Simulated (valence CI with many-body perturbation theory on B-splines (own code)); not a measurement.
# Hyperfine factors and g values of Cf⁸⁵⁺

Computed by configuration interaction combined with many-body perturbation theory (CI+MBPT): three valence electrons over a frozen Dirac-Fock core [Ne], a basis of 11 s, 11 p, 10 d, 8 f, 5 g, 2 h functions for each j, with the one-electron correlation potential Σ1 (screened to all orders), the two-electron term Σ2, the three-electron term Σ3, Breit, model QED; selected single and double excitations, second order for the rest, scaled by the run's own slope (own B-spline code, finite nucleus).

The last digits are not significant, and no measured levels were compared; by estimate large intervals hold to a few tenths of a per cent, small ones and those within an open d or f shell to about a per cent.

A/g_I is the dipole constant over the nuclear g factor μ/I (μ in nuclear magnetons, uniformly magnetised nucleus), B/Q the quadrupole constant per barn. Both hold the static response of the core; the bare values leave it out. Large factors of s and p1/2 electrons are usually good to 5 to 10 %; those of open d and f shells near neutrality can be off by tens of per cent, and small factors of p3/2, d and f electrons come from cancelling terms and can be off by a factor of two or in sign, in half-filled shells by more. B is blank for J = 1/2, where it vanishes, and for nearly pure S terms. Energies count from the lowest level.

Levels are named by their leading jj configuration (3d3/2^4 stands for four electrons in 3d with j = 3/2), which in mixed levels can hold well under half, so a name can repeat and another be missing. Letters in brackets count levels of one name in rising energy.

| Level | E (eV) | g | A/g_I (MHz) | A/g_I bare | B/Q (MHz/b) | B/Q bare |
| --- | --- | --- | --- | --- | --- | --- |
| (3s^2 3p1/2) J=1/2 | 0.0 | 0.628 | 9940000 | 9800000 |  |  |
| (3s 3p1/2^2) J=1/2 | 271.5 | 2.010 | 2.67e+07 | 2.62e+07 |  |  |
| (3s^2 3p3/2) J=3/2 | 1459.9 | 1.308 | 602000 | 597000 | 1290000 | 1280000 |
| (3s 3p1/2 3p3/2) J=3/2 [a] | 1684.3 | 1.583 | 5080000 | 5000000 | 1060000 | 1050000 |
| (3s 3p1/2 3p3/2) J=5/2 | 1711.5 | 1.310 | 7650000 | 7530000 | 1180000 | 1170000 |
| (3s 3p1/2 3p3/2) J=3/2 [b] | 1733.5 | 0.962 | 1170000 | 1160000 | 446000 | 443000 |
| (3s 3p1/2 3p3/2) J=1/2 | 1755.1 | 1.293 | -1.12e+07 | -1.10e+07 |  |  |
| (3s^2 3d3/2) J=3/2 | 1803.8 | 0.841 | -27800 | -12100 | 378000 | 379000 |
| (3s 3p1/2 3d3/2) J=3/2 [a] | 1982.3 | 0.615 | -1810000 | -1770000 | 326000 | 329000 |
| (3p1/2^2 3p3/2) J=3/2 | 2011.2 | 1.141 | 2020000 | 2000000 | 864000 | 856000 |
| (3s 3p1/2 3d3/2) J=5/2 | 2012.0 | 0.993 | 7510000 | 7390000 | 178000 | 183000 |
| (3s 3p1/2 3d3/2) J=1/2 | 2053.4 | 0.413 | -1.17e+07 | -1.15e+07 |  |  |
| (3s 3p1/2 3d3/2) J=3/2 [b] | 2072.7 | 1.254 | 5640000 | 5550000 | 407000 | 405000 |
| (3s^2 3d5/2) J=5/2 | 2081.0 | 1.178 | 167000 | 173000 | 254000 | 257000 |
| (3p1/2^2 3d3/2) J=3/2 | 2309.5 | 0.770 | 329000 | 333000 | 233000 | 239000 |
| (3s 3p1/2 3d5/2) J=5/2 [a] | 2310.8 | 1.339 | 2400000 | 2370000 | 237000 | 240000 |
| (3s 3p1/2 3d5/2) J=7/2 | 2333.7 | 1.215 | 5320000 | 5240000 | 150000 | 154000 |
| (3s 3p1/2 3d5/2) J=5/2 [b] | 2348.3 | 1.023 | -62500 | -47900 | 225000 | 227000 |
| (3s 3p1/2 3d5/2) J=3/2 | 2352.4 | 1.113 | -7010000 | -6880000 | 136000 | 137000 |
| (3p1/2^2 3d5/2) J=5/2 | 2632.9 | 1.178 | 107000 | 121000 | 211000 | 215000 |
| (3s 3p3/2^2) J=5/2 | 3159.7 | 1.432 | 5830000 | 5740000 | 119000 | 117000 |
| (3s 3p3/2^2) J=1/2 | 3214.4 | 1.943 | 2.68e+07 | 2.63e+07 |  |  |
| (3s 3p3/2^2) J=3/2 | 3224.7 | 1.178 | -4640000 | -4550000 | -97700 | -96700 |
| (3s 3p3/2 3d3/2) J=5/2 [a] | 3441.4 | 1.190 | 4190000 | 4120000 | 85500 | 84700 |
| (3p1/2 3p3/2^2) J=3/2 | 3456.4 | 1.413 | 1380000 | 1360000 | -79900 | -80300 |
| (3s 3p3/2 3d3/2) J=1/2 [a] | 3472.6 | 2.056 | 1.76e+07 | 1.73e+07 |  |  |
| (3s 3p3/2 3d3/2) J=3/2 [a] | 3475.3 | 1.234 | 189000 | 198000 | 73900 | 70200 |
| (3s 3p3/2 3d3/2) J=7/2 | 3483.2 | 1.187 | 4200000 | 4130000 | 1500000 | 1490000 |
| (3p1/2 3p3/2^2) J=1/2 | 3483.8 | 0.705 | 3050000 | 3010000 |  |  |
| (3s 3p3/2 3d3/2) J=5/2 [b] | 3489.4 | 1.127 | 883000 | 881000 | 736000 | 729000 |
| (3s 3p3/2 3d3/2) J=3/2 [b] | 3528.9 | 1.005 | 1500000 | 1480000 | -626000 | -619000 |
| (3s 3p3/2 3d3/2) J=5/2 [c] | 3544.1 | 0.993 | -275000 | -257000 | 546000 | 547000 |
| (3s 3p3/2 3d3/2) J=1/2 [b] | 3556.6 | 0.615 | 7490000 | 7370000 |  |  |
| (3p1/2 3p3/2 3d3/2) J=5/2 [a] | 3726.7 | 0.944 | 2610000 | 2570000 | -87800 | -85200 |
| (3p1/2 3p3/2 3d3/2) J=3/2 [a] | 3740.2 | 0.866 | 1460000 | 1450000 | -710000 | -702000 |
| (3s 3p3/2 3d5/2) J=9/2 | 3741.3 | 1.308 | 3240000 | 3190000 | 1550000 | 1540000 |
| (3p1/2 3p3/2 3d3/2) J=1/2 [a] | 3745.0 | 0.166 | 5020000 | 4930000 |  |  |
| (3p1/2 3p3/2 3d3/2) J=7/2 | 3752.5 | 0.991 | 1780000 | 1760000 | 1480000 | 1470000 |
| (3s 3p3/2 3d5/2) J=5/2 [a] | 3772.8 | 1.332 | 4960000 | 4890000 | -700000 | -692000 |
| (3s 3d3/2^2) J=3/2 | 3778.9 | 0.853 | -2650000 | -2590000 | 74200 | 72100 |

Cost: the calculation behind this took 63 s of wall time on one thread of Arm Neoverse V1. The host was shared with other jobs, which can slow a run.
